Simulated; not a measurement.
Reaction (redistribution): `B[Si](O)(F)[SiH3]` + `[CH3][AlH][CH]=O` → `B[Si](C)(F)[SiH3]` + `O=[CH][AlH][OH]`

Program: an electronic-structure code. Geometries: PBE0-D4/def2-TZVP. ΔE: electronic, gas phase. CBS: MP2 limit from def2 TZ/QZ plus the TZ coupled-cluster correction, frozen cores. DFT in def2-TZVPP. Each species was taken in one conformer, which may not be the lowest.

| species | r2SCAN energy (Eh) |
| --- | --- |
| `B[Si](O)(F)[SiH3]` | -782.53524 |
| `[CH3][AlH][CH]=O` | -396.79177 |
| `B[Si](C)(F)[SiH3]` | -746.57417 |
| `O=[CH][AlH][OH]` | -432.77224 |

(1) Work out ΔE.

Largest T1 diagnostic among the species: 0.015.

## Answers

(1) ΔE = (-746.57417) + (-432.77224) − (-782.53524) − (-396.79177) = -0.01940 Eh = -0.53 eV. CCSD(T)/CBS gives -0.50 eV.

From PBE to PBE0 (25 % exact exchange), in def2-TZVPP and without D4, ΔE moves by +0.03 eV. In def2-TZVPP, CCSD(T) changes the Hartree–Fock value by −0.09 eV (the triples alone add −0.01 eV) and MP2 changes it by −0.12 eV.

Wall-clock times of runs on species here: CCSD(T)/def2-TZVPP single point (4 runs), 39 s to 3.9 min each. They ran on 2 to 4 threads of Arm Neoverse V1 or Arm Neoverse V2. Shared hosts; development build.
